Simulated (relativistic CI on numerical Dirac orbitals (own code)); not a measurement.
Md3+: 4f photoemission

Computed with this model: Dirac-Coulomb-Breit CI, separate exchange-only KLI orbitals for each configuration, a model potential for QED, valence Slater integrals scaled by 0.8, multiplet model of photoemission in the sudden approximation; configurations [Rn] 5f12 → [Xe] 4f13 5d10 5f12 6s2 6p6; 300 K; Lorentzian 0.5 eV and Gaussian 0.6 eV FWHM. Energies are those of the free ion, without screening or charge transfer. The energies are binding energies and can lie tens of eV above those of solids. S is read from ⟨S²⟩ = S(S + 1).

free ion: ground-state S = 0.98, centroid 645.16 eV. Peaks (eV, height): 635.8 (100), 638.9 (26), 639.9 (16), 642.0 (9), 656.2 (71), 657.1 (67).

Strongest unbroadened transitions for free ion:

```
Energy (eV)  Relative strength
     635.07               63.1
     635.46               25.2
     635.48               88.1
     635.83               14.4
     635.94              100.0
     636.01               37.8
     636.11               20.3
     636.76               20.8
     638.89               53.2
     639.98               14.5
     640.65               10.1
     655.41               55.5
     655.99               50.1
     656.21               78.0
     656.22               18.0
     657.02               24.8
     657.08               86.9
     657.50               32.2
```
